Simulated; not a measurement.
As3+, 30 electrons, occupied as [Ar] 3d10 4s2 (the NIST ground configuration).

Calculated with a radial shooting solver on a logarithmic mesh with Libxc functionals: Dirac Kohn-Sham, LDA (Slater exchange, Perdew-Wang correlation), spin-unpolarised, spherical densities, point nucleus.

Energy parts (Ry):
part                        energy
total                  -4511.66830
kinetic                 4611.99408
electron-nucleus      -10821.50521
Hartree                 1857.18447
exchange-correlation    -159.34164

Orbitals (lengths in bohr, moments of r in powers of bohr):
orbital,occ.,eigenvalue (Ry),<r>,<r^2>,<1/r>,small-component weight
1s1/2,2,-862.1671,0.04556,0.002793,33.42,1.42e-02
2s1/2,2,-111.6042,0.2028,0.04858,7.404,2.77e-03
2p1/2,2,-100.0908,0.1748,0.03752,7.376,2.77e-03
2p3/2,4,-97.40832,0.1785,0.03899,7.161,2.71e-03
3s1/2,2,-16.46197,0.5991,0.4139,2.393,6.48e-04
3p1/2,2,-12.59049,0.6101,0.4377,2.272,5.99e-04
3p3/2,4,-12.21985,0.6208,0.4531,2.220,5.83e-04
3d3/2,4,-5.56409,0.6699,0.5643,1.926,4.59e-04
3d5/2,6,-5.50994,0.6744,0.5719,1.912,4.55e-04
4s1/2,2,-3.29677,1.737,3.412,0.7620,1.04e-04
4p1/2,0,-2.46774,1.983,4.471,0.6592,8.17e-05
4p3/2,0,-2.43180,2.009,4.585,0.6496,8.02e-05
5s1/2,0,-1.24885,3.826,16.43,0.3494,3.40e-05

The highest occupied level is 4s1/2 at -44.855 eV. Summed over all electrons, <r^2> = 16.36 bohr^2, which gives a Langevin (diamagnetic) susceptibility term of -13 x 10^-6 cm^3/mol.

Run time: the calculation behind this took 0.15 s of wall time on one thread (processor not recorded).
